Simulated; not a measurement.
Reaction (cleavage of the B–Si bond): `CB(O)[SiH3]` + CH₃OH → `COB(C)O` + SiH₄

Computed with an electronic-structure code on PBE0-D4/def2-TZVP structures; ΔE is electronic, products minus reactants. CCSD(T)/CBS adds triple-zeta CCSD(T) − MP2 to the extrapolated MP2 energy (def2 sets, frozen cores). This one scheme is used for every species. DFT in def2-TZVPP. Each species was taken in one conformer, which may not be the lowest.

`CB(O)[SiH3]`:

```xyz
11

C     0.407   -1.219   -1.043
B     0.347    0.196   -0.380
O     1.081    1.190   -0.945
Si   -0.788    0.566    1.280
H     0.758   -1.966   -0.323
H    -0.596   -1.548   -1.339
H     1.057   -1.247   -1.921
H     1.006    2.035   -0.496
H    -0.676    1.993    1.709
H    -0.364   -0.283    2.430
H    -2.230    0.283    1.029
```

CH₃OH:

Z-matrix (Å, degrees):
```
C
O 1 1.409
H 1 1.097 2 112.4
H 1 1.090 2 107.0 3 -118.5
H 1 1.097 2 112.4 3 123.0
H 2 0.959 1 108.5 3 -61.6
```

`COB(C)O`:

```xyz
12

C     0.243    1.388   -0.948
O    -0.816    0.773   -0.253
B    -0.648   -0.399    0.431
C     0.719   -1.163    0.537
O    -1.751   -0.905    1.053
H     0.530    0.806   -1.830
H     1.124    1.516   -0.313
H    -0.097    2.371   -1.276
H     1.470   -0.556    1.053
H     0.612   -2.101    1.083
H     1.133   -1.386   -0.452
H    -2.520   -0.343    0.916
```

SiH₄:

```xyz
5

Si    0.000    0.000    0.000
H     0.067    0.697    1.309
H     1.262    0.229   -0.748
H    -1.143    0.530   -0.785
H    -0.186   -1.456    0.224
```

```
   level  ΔE (kJ/mol)
PBE-QIDH       -161.4
 r2SCANh       -161.9
```

Question: What does CCSD(T)/CBS give? (Best estimate.)

Answer: Computed: -160.2 kJ/mol. The listed levels differ from it by -1.2, -1.7 kJ/mol.

Question: What do rigid-rotor, harmonic-oscillator terms from PBE0-D4/def2-TZVP frequencies (298.15 K, 1 bar) make of the CCSD(T)/CBS value? (Best estimate.)

Answer: The calculation gave: ΔZPE = -3.8 kJ/mol, ΔH = -164.8 kJ/mol, ΔS = -33 J/(mol·K), ΔG = -154.9 kJ/mol.

Largest T1 diagnostic among the species: 0.013.

Leaving LDA and LC-ωPBE aside and taking each functional with its dispersion term where it has one, the values, not all of them listed here, spread over 25.7 kJ/mol, from BHLYP-D4 to revPBE-D4. LDA lies −13.6 kJ/mol from PBE without D4. From BLYP to BHLYP (50 % exact exchange), in def2-TZVPP and without D4, ΔE moves by −15.5 kJ/mol. At CCSD(T), def2-SVP lies −21.6 kJ/mol from the extrapolated value and def2-TZVPP −3.5 kJ/mol.

CCSD(T)/CBS has its own doubt, a few kJ/mol and more with outer-core shells, so smaller differences from it don't rank the levels.

Wall times of runs on species here (5 to 12 atoms): revPBE-D4/def2-TZVPP single point (4 runs), 1 to 2.8 s each on 2 to 4 threads; PBE-D4/def2-TZVPP single point (4 runs), 0.6 to 3.7 s each on 2 to 4 threads; BHLYP-D4/def2-TZVPP single point (4 runs), 0.5 to 5 s each on 2 to 4 threads; LC-wPBE/def2-TZVPP single point, 3.8 s on 2 threads; PBE0-D4/def2-TZVP relaxation (4 runs), 2 to 71 s each on 2 to 4 threads; CCSD(T)/def2-TZVPP single point (4 runs), 1 s to 4.9 min each on 2 to 4 threads. The processor was Intel Xeon Platinum 8259CL (where recorded). Some hosts were shared, and the program was a development build.
